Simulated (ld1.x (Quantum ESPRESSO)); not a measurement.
# Se: PAW pseudisation with PBE, scalar-relativistic reference atom.

Input for ld1.x (Quantum ESPRESSO) 7.5:

```
&input
   title='Se', zed=34., rel=1, dft='PBE', iswitch=3,
   config='[Ar] 3d10 4s2 4p4 4f-2',
   nld=4, rlderiv=2.35, eminld=-6.0, emaxld=5.0, deld=0.02
 /
 &inputp
   pseudotype=3, lpaw=.true., tm=.true., lloc=-1, rcloc=1.25,
   nlcc=.true., new_core_ps=.true., rcore=0.45,
   which_augfun='PSQ', rmatch_augfun=0.70,
   file_pseudopw='Se.UPF', file_wfcaegen='ae.wfc', file_wfcncgen='nc.wfc', file_beta='beta', file_chi='chi', file_wfcusgen='us.wfc'
 /
8
4S  1  0   2.00   0.00  0.95  1.30  0.0
4S  1  0   0.00   0.05  0.95  1.30  0.0
4P  2  1   4.00   0.00  1.80  2.15  0.0
4P  2  1   0.00   2.80  1.80  2.15  0.0
3D  3  2  10.00   0.00  0.65  0.80  0.0
3D  3  2   0.00  -0.50  0.65  0.80  0.0
4F  4  3  -2.00   0.25  1.90  2.00  0.0
4F  4  3  -2.00   2.00  1.90  2.00  0.0
 &test
   configts(1)='3d10 4s2 4p4'
 /
```

Command:

```bash
ld1.x < Se.in > Se.out
```

Output (shortened: banner, matrices, multipoles, cross overlaps and the repeated all-electron block are left out):

```
Program LD1 v.7.5
     --------------------------- All-electron run ----------------------------

     Se
     scalar relativistic calculation

     atomic number is 34.00
     dft =PBE   lsd =0 sic =0 latt =0  beta=0.20 tr2=1.0E-14
     Exchange-correlation= PBE
                           (   1   4   3   4   0   0   0)
     mesh =1211 r(mesh) =  99.34906 a.u. xmin = -7.00 dx = 0.01250
     1 Ry =  13.60569312 eV, c = 137.03599908

     n l     nl                  e(Ry)          e(Ha)          e(eV)
     1 0     1S 1( 2.00)      -919.1109      -459.5554    -12505.1404
     2 0     2S 1( 2.00)      -118.1270       -59.0635     -1607.1992
     2 1     2P 1( 6.00)      -103.8987       -51.9494     -1413.6139
     3 0     3S 1( 2.00)       -15.6929        -7.8465      -213.5132
     3 1     3P 1( 6.00)       -11.2438        -5.6219      -152.9802
     3 2     3D 1(10.00)        -3.9046        -1.9523       -53.1252
     4 0     4S 1( 2.00)        -1.2706        -0.6353       -17.2871
     4 1     4P 1( 4.00)        -0.4786        -0.2393        -6.5114

     final scf error:  7.2E-15 reached in  37 iterations

     Etot =   -4859.930912 Ry,   -2429.965456 Ha,  -66122.728588 eV

     Ekin =    4959.210068 Ry,    2479.605034 Ha,   67473.490323 eV
     Encl =  -11716.142983 Ry,   -5858.071491 Ha, -159406.246009 eV
     Eh   =    2072.608841 Ry,    1036.304420 Ha,   28199.279851 eV
     Exc  =    -175.606838 Ry,     -87.803419 Ha,   -2389.252753 eV

     normalization and overlap integrals

     s(1S/1S) =  1.000000  <r> =   0.0441  <r2> =    0.0026  r(max) =   0.0287
     s(2S/2S) =  1.000000  <r> =   0.1959  <r2> =    0.0453  r(max) =   0.1651
     s(2P/2P) =  1.000000  <r> =   0.1711  <r2> =    0.0359  r(max) =   0.1318
     s(3S/3S) =  1.000000  <r> =   0.5740  <r2> =    0.3794  r(max) =   0.5021
     s(3P/3P) =  1.000000  <r> =   0.5896  <r2> =    0.4078  r(max) =   0.5021
     s(3D/3D) =  1.000000  <r> =   0.6306  <r2> =    0.4978  r(max) =   0.4544
     s(4S/4S) =  1.000000  <r> =   1.7954  <r2> =    3.7077  r(max) =   1.5085
     s(4P/4P) =  1.000000  <r> =   2.3024  <r2> =    6.2781  r(max) =   1.8196

     ------------------------ End of All-electron run ------------------------

     --------------------- Generating PAW atomic setup --------------------

      Generating local potential from pseudized AE potential:
      Matching radius rcloc =   1.2500

      Local pseudo, rcloc= 1.251 Estimated cut-off energy=    15.69 Ry

      Computing core charge for nlcc:

       r > 0.45 : true rho core
      Core charge pseudized with two Bessel functions
      Integrated core pseudo-charge :   9.01
      Wfc-us  4S rcutus= 1.315  Estimated cut-off energy=    24.23 Ry
      Wfc-us  4S rcutus= 1.315  Estimated cut-off energy=    25.81 Ry
      Wfc-us  4P rcutus= 2.168  Estimated cut-off energy=    16.43 Ry
      Wfc-us  4P rcutus= 2.168  Estimated cut-off energy=    30.63 Ry
      Wfc-us  3D rcutus= 0.797  Estimated cut-off energy=   182.27 Ry
      Wfc-us  3D rcutus= 0.797  Estimated cut-off energy=   209.95 Ry
      Wfc-us  4F rcutus= 2.011  Estimated cut-off energy=    34.55 Ry
      Wfc-us  4F rcutus= 2.011  Estimated cut-off energy=    36.11 Ry

     Required augmentation: PSQ   radius:    0.700000

     Q pseudized with Bessel functions
     Expected ecutrho=    1012.0248 due to l1=  3   l2=  3

     Estimated PAW energy = -401.557922 Ryd

     ------------------- End of pseudopotential generation -------------------

     Computing logarithmic derivative in   2.35116
     Computing logarithmic derivative in   2.35116
     Computing the partial wave expansion
     R is outside the sphere for l=    0 j= 0.00
     R is outside the sphere for l=    0 j= 0.00
     R is outside the sphere for l=    1 j= 0.00
     R is outside the sphere for l=    1 j= 0.00
     R is outside the sphere for l=    2 j= 0.00
     R is outside the sphere for l=    2 j= 0.00
     R is outside the sphere for l=    3 j= 0.00
     R is outside the sphere for l=    3 j= 0.00

     ---------------------- Testing the pseudopotential ----------------------

     Se
     scalar relativistic calculation

     atomic number is 34.00   valence charge is 16.00
     dft = SLA  PW   PBX  PBC   lsd =0 sic =0 latt =0  beta=0.20 tr2=1.0E-14
     mesh =1211 r(mesh) =  99.34906 xmin = -7.00 dx = 0.01250

     n l     nl             e AE (Ry)        e PS (Ry)    De AE-PS (Ry)
     3 2     3D   1(10.00)       -3.90463       -3.90465        0.00002
     1 0     4S   1( 2.00)       -1.27058       -1.27059        0.00001
     2 1     4P   1( 4.00)       -0.47858       -0.47858        0.00000

     eps = 6.9E-15  iter =  4

     Etot =   -4859.930912 Ry,   -2429.965456 Ha,  -66122.728588 eV
     Etotps =  -401.557990 Ry,    -200.778995 Ha,   -5463.474782 eV

     Ekin =     416.404210 Ry,     208.202105 Ha,    5665.467890 eV
     Encl =    -871.395794 Ry,    -435.697897 Ha,  -11855.943757 eV
     Ehrt =     229.040408 Ry,     114.520204 Ha,    3116.253510 eV
     Ecxc =    -175.606814 Ry,     -87.803407 Ha,   -2389.252424 eV
     (Ecc =     -22.823751 Ry,     -11.411876 Ha,    -310.532958 eV)

     ---------------------- End of pseudopotential test ----------------------
```

Note: ghost state, extra bound levels that the all-electron valence spectrum of the same l lacks: s at -103.6 eV (f not tested). A true bound ghost makes a file unfit for plane-wave use. Its overlap operator is not positive definite in a basis up to 400 Ry (lowest eigenvalue f -0.75), so the file is unfit for use: the generalised eigenproblem breaks down once the basis is large enough, and its test numbers describe a broken file.

Generation and configuration tests took about 3.1 s on one core of a shared server CPU.

Transferability test of the new file with ld1.x, input:

```
&input
   title='Se', zed=34., rel=1, dft='PBE', iswitch=2,
   config='[Ar] 3d10 4s2 4p4 4f-2'
 /
 &test
   file_pseudo='Se.UPF', nconf=8,
   configts(1)='3d10 4s2 4p4',
   configts(2)='3d10 4s2 4p3',
   configts(3)='3d10 4s2 4p2',
   configts(4)='3d10 4s2 4p1',
   configts(5)='3d9 4s2 4p5',
   configts(6)='3d10 4s2 4p0',
   configts(7)='3d10 4s2 4p3.5',
   configts(8)='3d10 4s2 4p4.3'
 /
```

```bash
ld1.x < Se.test.in > Se.test.out
```

Pseudopotential blocks of its output, shortened (energy terms left out; the distinct warnings before each block abridged to one line each):

```
     ---------------------- Testing the pseudopotential ----------------------

     n l     nl             e AE (Ry)        e PS (Ry)    De AE-PS (Ry)
     3 2     3D   1(10.00)       -3.90463       -3.90465        0.00002
     1 0     4S   1( 2.00)       -1.27058       -1.27059        0.00001
     2 1     4P   1( 4.00)       -0.47858       -0.47858        0.00000

     eps = 6.9E-15  iter =  4

     Etot =   -4859.930912 Ry,   -2429.965456 Ha,  -66122.728588 eV
     Etotps =  -401.557990 Ry,    -200.778995 Ha,   -5463.474782 eV

     ---------------------- End of pseudopotential test ----------------------

          ---------------------- Testing the pseudopotential ----------------------

     n l     nl             e AE (Ry)        e PS (Ry)    De AE-PS (Ry)
     3 2     3D   1(10.00)       -4.67522       -4.67593        0.00072
     1 0     4S   1( 2.00)       -1.97407       -1.97410        0.00002
     2 1     4P   1( 3.00)       -1.13236       -1.13234       -0.00001

     eps = 1.3E-15  iter = 13

     Etot =   -4859.133820 Ry,   -2429.566910 Ha,  -66111.883602 eV
     Etotps =  -400.760787 Ry,    -200.380394 Ha,   -5452.628287 eV
     dEtot_ae =       0.797092 Ry
     dEtot_ps =       0.797203 Ry,   Delta E=      -0.000111 Ry

     ---------------------- End of pseudopotential test ----------------------

          ---------------------- Testing the pseudopotential ----------------------

     n l     nl             e AE (Ry)        e PS (Ry)    De AE-PS (Ry)
     3 2     3D   1(10.00)       -5.57233       -5.57433        0.00199
     1 0     4S   1( 2.00)       -2.76610       -2.76624        0.00014
     2 1     4P   1( 2.00)       -1.87154       -1.87161        0.00007

     eps = 2.4E-15  iter = 13

     Etot =   -4857.638255 Ry,   -2428.819128 Ha,  -66091.535400 eV
     Etotps =  -399.264969 Ry,    -199.632484 Ha,   -5432.276639 eV
     dEtot_ae =       2.292657 Ry
     dEtot_ps =       2.293021 Ry,   Delta E=      -0.000364 Ry

     ---------------------- End of pseudopotential test ----------------------

          ---------------------- Testing the pseudopotential ----------------------

     n l     nl             e AE (Ry)        e PS (Ry)    De AE-PS (Ry)
     3 2     3D   1(10.00)       -6.57383       -6.57814        0.00432
     1 0     4S   1( 2.00)       -3.62504       -3.62548        0.00044
     2 1     4P   1( 1.00)       -2.67637       -2.67670        0.00033

     eps = 1.5E-15  iter = 21

     Etot =   -4855.369484 Ry,   -2427.684742 Ha,  -66060.667194 eV
     Etotps =  -396.995665 Ry,    -198.497832 Ha,   -5401.401186 eV
     dEtot_ae =       4.561428 Ry
     dEtot_ps =       4.562325 Ry,   Delta E=      -0.000897 Ry

     ---------------------- End of pseudopotential test ----------------------

          Warning: n=3, l=2 expected 0 nodes, found 1
     ---------------------- Testing the pseudopotential ----------------------

     n l     nl             e AE (Ry)        e PS (Ry)    De AE-PS (Ry)
     3 2     3D   1( 9.00)       -4.75108       -4.77629        0.02520  !
     1 0     4S   1( 2.00)       -1.43513       -1.43268       -0.00246
     2 1     4P   1( 5.00)       -0.57288       -0.57424        0.00136

     eps = 6.3E-15  iter = 17

     Etot =   -4856.133039 Ry,   -2428.066519 Ha,  -66071.055886 eV
     Etotps =  -397.744557 Ry,    -198.872279 Ha,   -5411.590385 eV
     dEtot_ae =       3.797874 Ry
     dEtot_ps =       3.813433 Ry,   Delta E=      -0.015559 Ry

     ---------------------- End of pseudopotential test ----------------------

          ---------------------- Testing the pseudopotential ----------------------

     n l     nl             e AE (Ry)        e PS (Ry)    De AE-PS (Ry)
     3 2     3D   1(10.00)       -7.66598       -7.67488        0.00890  !
     1 0     4S   1( 2.00)       -4.53649       -4.53767        0.00118
     2 1     4P   1( 0.00)       -3.53323       -3.53423        0.00100

     eps = 7.4E-17  iter = 12

     Etot =   -4852.269044 Ry,   -2426.134522 Ha,  -66018.483566 eV
     Etotps =  -393.894131 Ry,    -196.947065 Ha,   -5359.202667 eV
     dEtot_ae =       7.661868 Ry
     dEtot_ps =       7.663859 Ry,   Delta E=      -0.001991 Ry

     ---------------------- End of pseudopotential test ----------------------

          ---------------------- Testing the pseudopotential ----------------------

     n l     nl             e AE (Ry)        e PS (Ry)    De AE-PS (Ry)
     3 2     3D   1(10.00)       -4.27213       -4.27244        0.00031
     1 0     4S   1( 2.00)       -1.60936       -1.60937        0.00001
     2 1     4P   1( 3.50)       -0.79310       -0.79309       -0.00001

     eps = 3.5E-15  iter = 12

     Etot =   -4859.614169 Ry,   -2429.807084 Ha,  -66118.419074 eV
     Etotps =  -401.241200 Ry,    -200.620600 Ha,   -5459.164631 eV
     dEtot_ae =       0.316743 Ry
     dEtot_ps =       0.316790 Ry,   Delta E=      -0.000047 Ry

     ---------------------- End of pseudopotential test ----------------------

          ---------------------- Testing the pseudopotential ----------------------

     n l     nl             e AE (Ry)        e PS (Ry)    De AE-PS (Ry)
     3 2     3D   1(10.00)       -3.70386       -3.70375       -0.00011
     1 0     4S   1( 2.00)       -1.08231       -1.08232        0.00002
     2 1     4P   1( 4.30)       -0.30396       -0.30397        0.00001

     eps = 7.1E-15  iter =  8

     Etot =   -4860.047981 Ry,   -2430.023990 Ha,  -66124.321392 eV
     Etotps =  -401.675082 Ry,    -200.837541 Ha,   -5465.067894 eV
     dEtot_ae =      -0.117069 Ry
     dEtot_ps =      -0.117092 Ry,   Delta E=       0.000023 Ry

     ---------------------- End of pseudopotential test ----------------------
```
